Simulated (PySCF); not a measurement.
Isomers of C2H4N2O. All species are isolated molecules in the gas phase. One relaxed conformer stands for each flexible species; it need not be the lowest. Strings in code marks are SMILES.

These are PBE-D3(BJ)/def2-TZVP (PySCF) values and carry that method's errors. Delta-SCF ions had no search for a lower state. Excitations are Tamm–Dancoff values on a coarser integration grid. The basis has no diffuse functions, so Rydberg states are missing or too high.

```tsv
species	vertical ionisation energy (Delta-SCF) (eV)	S1–T1 gap (TDA) (eV)
`[H]/N=C/O/C=N/[H]` (N–C–O–C torsion -32°, C–O–C–N torsion -32°)	9.45	0.65
`[H]/N=C1/NCO1`	9.27	0.81
`N#COCN`	–	0.33
`[H]/N=C\N=C\O` (N–C–N–C torsion 180°, N–C–O–H torsion 0°)	9.85	0.58
```
